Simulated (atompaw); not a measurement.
# Building the PAW (atompaw) potential for Pd (Z = 46) (PBE, scalar-relativistic).

atompaw 4.2.0.5 was run on this input:

```
Pd 46
GGA-PBE scalarrelativistic loggrid 1500 logderivrange -6 5 276
5 5 4 0 0 0
5 0 0
5 1 0
0 0 0
c
c
c
c
v
c
c
v
v
c
v
2
2.70 2.70 1.90 1.85
y
0.7
n
n
y
4.3
n
custom rrkj vanderbiltortho sinc
bessel
2.70
2.70
1.50
2.70
2.05
2.70
PWSCFOUT
UPFDX 0.0125d0 UPFXMIN -7.d0 UPFZMESH 46.d0
END
```

Command:

```bash
atompaw < Pd.input > Pd.log
```

The program printed (summary file):

```
Completed calculations for Pd (AE)

 Exchange-correlation type: GGA, Perdew-Burke-Ernzerhof

 Radial integration grid is logarithmic
 r0 =   1.8796965E-04 h =   8.6466038E-03   n =      1500 rmax =   8.0000000E+01

 Scalar relativistic calculation

 AEatom converged in 169 iterations
   nz     =  46.00
   delta  =       2.477549747884E-17

 All Electron Orbital energies:
  n  l      occupancy      energy
  1  0      2.0000000E+00 -1.7761962E+03
  2  0      2.0000000E+00 -2.5932283E+02
  3  0      2.0000000E+00 -4.6749614E+01
  4  0      2.0000000E+00 -6.2717701E+00
  5  0      0.0000000E+00 -2.4414486E-01
  2  1      6.0000000E+00 -2.3249137E+02
  3  1      6.0000000E+00 -3.7930159E+01
  4  1      6.0000000E+00 -3.7630560E+00
  5  1      0.0000000E+00 -2.3000426E-02
  3  2      1.0000000E+01 -2.3924114E+01
  4  2      1.0000000E+01 -2.9750380E-01

 Total energy
   Total                    :   -10091.78288156362396

 ---
 Completed calculations for Pd (SC)

 Exchange-correlation type: GGA, Perdew-Burke-Ernzerhof

 Radial integration grid is logarithmic
 r0 =   1.8796965E-04 h =   8.6466038E-03   n =      1500 rmax =   8.0000000E+01

 Scalar relativistic calculation

 SCatom converged in   1 iterations
   nz     =  46.00
   delta  =       2.344479258788E-17

 Valence Electron Orbital energies:
  n  l      occupancy      energy
   5  0      0.0000000E+00 -2.4414486E-01
   4  1      6.0000000E+00 -3.7630560E+00
   5  1      0.0000000E+00 -2.3000426E-02
   4  2      1.0000000E+01 -2.9750380E-01

 Total energy
   Total                    :   -10091.78288156178314
   Valence                  :     -451.14219959857229

 PAW parameters:
       lmax =            2
         rc =    2.7213765664883010
        irc =         1109
   rc_shape =    2.7213765664883010
    rc_vloc =    1.9090346574215651
    rc_core =    1.8601465975379832
   Vloc: truncated form - Vps(r)=A.sin(qr)/r for r<rc
   Projector type: RRKJ pseudization + Vanderbilt ortho.
   Sinc^2 compensation charge shape zeroed at rc

 Number of basis functions     6
 No.   n  nodes  l      Energy         Cp coeff         Occ
  1    5    4    0   -0.2441449E+00  0.1367225E+03  0.0000000E+00
  2  999    5    0    0.7000000E+00  0.8294279E+01  0.0000000E+00
  3    4    2    1   -0.3763056E+01 -0.2247866E+00  0.6000000E+01
  4    5    3    1   -0.2300043E-01  0.2629504E+02  0.0000000E+00
  5    4    1    2   -0.2975038E+00 -0.2234035E+01  0.1000000E+02
  6  999    2    2    0.4300000E+01  0.1830662E+00  0.0000000E+00

 Eigenvalues of overlap operator (in the basis of projectors):
    1        9.93768806E-02
    2        1.13902868E-01
    3        5.82113625E-01
    4        1.28689525E+02
    5        1.38118805E+02
    6        1.42102406E+02

 Orbital leakage outside PAW augmentation regions
   orb  is_core?  %out_of_sphere
   1 0    T           0.00
   2 0    T           0.00
   3 0    T           0.00
   4 0    T           0.02
   5 0    F          65.88
   2 1    T          -0.00
   3 1    T           0.00
   4 1    F           0.15
   5 1    F          93.32
   3 2    T           0.00
   4 2    F           9.29

 Summary of PAW energies
   Total valence energy     :   -451.14071594752050
   Smooth energy            :     30.08850100430301
   One center               :   -481.22921695182350
   Smooth kinetic           :     58.78856245554420
   Vloc energy              :    -13.01334748493168
   Smooth exch-corr         :    -16.13152783800719
   One-center xc            :   -271.69574579326286
```

The run took about 57 s on one core of a shared server CPU.
